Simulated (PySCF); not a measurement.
# Basis-set dependence of AtSe at CCSD(T)

PySCF, UHF reference; doublet, unpaired electrons π ↑; De to At + Se without counterpoise correction. Frozen cores follow the default of each basis and core potential.

```tsv
basis	relativity	functions	Re (Å)	ωe (cm⁻¹)	De (eV)	frozen orbitals
cc-pVDZ-PP	scalar-relativistic core potentials	46	2.611	221	1.49	8
def2-SVP	scalar-relativistic core potentials	58	2.619	220	1.52	13
def2-TZVPP	scalar-relativistic core potentials	98	2.555	237	1.91	13
```

How does each smaller set differ from the one with most functions, def2-TZVPP?

cc-pVDZ-PP: +5.6 pm, -6.8 % in ωe, -0.42 eV in De; def2-SVP: +6.4 pm, -7.2 % in ωe, -0.39 eV in De. All at CCSD(T); the set with most functions is neither the basis-set limit nor always the best.

Correlated steps freeze the inner cores (8 to 13 orbitals); shallow outer-core shells are correlated. Correlated levels converge slowly with the basis: in double zeta they bind strong bonds too weakly, by up to about 1 eV, and carry superposition errors of some tenths. Spin–orbit coupling is left out, which matters for elements this heavy, above all for dissociation energies. The state was picked by a PBE0 search and need not be the measured ground state.
